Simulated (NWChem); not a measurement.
Molecule: CH₅BF₂O; SMILES of its parts CO.FBF

```xyz
10

B     -0.0470     0.8283     0.4680
H      0.3852     1.2131     1.5390
F      0.6703     1.1739    -0.6396
F     -1.3891     0.8327     0.2782
C     -0.0660    -1.6412    -0.5501
O      0.2719    -0.8516     0.5935
H      0.5371    -1.3471    -1.4206
H     -1.1231    -1.4373    -0.7526
H      0.0713    -2.7046    -0.3125
H      1.2032    -0.9593     0.8279
```
Atoms are numbered in this order, from 1.

All runs: NWChem. Pople sets run with spherical d functions. All runs use the structure optimised with PBE0/def2-SVP. B3LYP is NWChem's, with the RPA form of VWN correlation. Atomic charges in e: unrestrained fits to the electrostatic potential beside Mulliken populations; buried atoms are poorly determined by the fit.

For level B3LYP/def2-SVP:

ESP B1: 0.67
Mulliken B1: 0.28
Mulliken F3: -0.19
Mulliken F4: -0.17
Mulliken C5: 0.14
Mulliken O6: -0.23

**Question.** Estimate the same quantities for level Hartree-Fock/6-31G*.

**Answer.** The ESP B1 is 0.80. The Mulliken B1 is 0.97 and the Mulliken F3 is -0.47. The Mulliken F4 is -0.46. The Mulliken C5 comes out as -0.22 and the Mulliken O6 comes out as -0.77.
